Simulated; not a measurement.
Ionisation ladder of indium, from In to In21+. Each ion is in the ground configuration listed by NIST, and IE = E(next ion) - E(this ion). Method: Dirac Kohn-Sham, relativistic LDA (MacDonald-Vosko exchange, VWN5 correlation), spin-unpolarised, spherical densities, finite nucleus; open shells fill j = l - 1/2 first; Fermi nuclear charge, rms radius 4.6156 fm; computed with a radial shooting solver on a logarithmic mesh with Libxc functionals.

species      configuration  E (hartree)  IE, Delta-SCF (eV)  -e(HOMO) (eV)   HOMO  <r> HOMO (bohr)  IE, NIST (eV)       kind  error (eV)
In       [Kr] 4d10 5s2 5p1  -5870.03285               5.809          2.829  5p1/2             3.57          5.786       exp.      +0.023
In+          [Kr] 4d10 5s2  -5869.81937              19.620         15.271  5s1/2             2.47         18.870       exp.      +0.750
In2+         [Kr] 4d10 5s1  -5869.09833              28.686         24.076  5s1/2             2.33         28.044       exp.      +0.642
In3+             [Kr] 4d10  -5868.04414              56.252         47.784  4d5/2             1.16          55.45       exp.      +0.802
In4+              [Kr] 4d9  -5865.97692              73.980         64.924  4d5/2             1.12             69  semi-emp.      +4.680
In5+              [Kr] 4d8  -5863.25820              92.797         83.217  4d5/2             1.08             90     theory      +2.797
In6+              [Kr] 4d7  -5859.84797              112.60         102.54  4d5/2             1.05            109     theory        +3.6
In7+              [Kr] 4d6  -5855.70989              133.32         122.82  4d5/2             1.02            130     theory        +3.2
In8+              [Kr] 4d5  -5850.81043              154.89         143.97  4d5/2            0.992            156     theory        -1.1
In9+              [Kr] 4d4  -5845.11816              178.64         167.24  4d3/2            0.960            178     theory        +0.6
In10+             [Kr] 4d3  -5838.55330              201.94         190.16  4d3/2            0.938            201     theory        +0.9
In11+             [Kr] 4d2  -5831.13222              225.98         213.84  4d3/2            0.918            226     theory        0.0
In12+             [Kr] 4d1  -5822.82764              250.73         238.24  4d3/2            0.898            249     theory        +1.7
In13+                 [Kr]  -5813.61338              342.50         328.96  4p3/2            0.829            341     theory        +1.5
In14+    [Ar] 3d10 4s2 4p5  -5801.02688              369.88         356.11  4p3/2            0.818            368     theory        +1.9
In15+    [Ar] 3d10 4s2 4p4  -5787.43422              397.70         383.72  4p3/2            0.807            396     theory        +1.7
In16+    [Ar] 3d10 4s2 4p3  -5772.81908              425.93         411.75  4p3/2            0.797            425     theory        +0.9
In17+    [Ar] 3d10 4s2 4p2  -5757.16662              464.70         450.04  4p1/2            0.770            462     theory        +2.7
In18+    [Ar] 3d10 4s2 4p1  -5740.08935              494.19         479.40  4p1/2            0.761          497.1  semi-emp.        -2.9
In19+        [Ar] 3d10 4s2  -5721.92834              565.34         550.30  4s1/2            0.739            560     theory        +5.3
In20+        [Ar] 3d10 4s1  -5701.15259              594.93         580.32  4s1/2            0.731          593.4  semi-emp.        +1.6
In21+            [Ar] 3d10  -5679.28922              1043.7         1009.4  3d5/2            0.316           1043     theory        +0.7

Reference values: NIST Atomic Spectra Database (exp. = measured, semi-emp. = semi-empirical, theory = theoretical value adopted there). Errors are taken from the NIST values before rounding. The ionisation energy per charge of the ion left behind rises most, in proportion, at In+ ([Kr] 4d10 5s2), from 5.809 to 9.810 eV. Against the entries that are not theoretical the mean signed error is +2.1 % and the largest +6.8 %. Spin polarisation and multiplet splitting are left out, so open shells lie too high by an amount that depends on their filling.

Beside tabulated values, note that spin-unpolarised runs miss the spin-polarisation part of the exchange energy of open shells.

Timing: 23 timed runs behind this needed 0.07 to 0.11 s of wall time each (median 0.09 s), on one thread (processor not recorded).
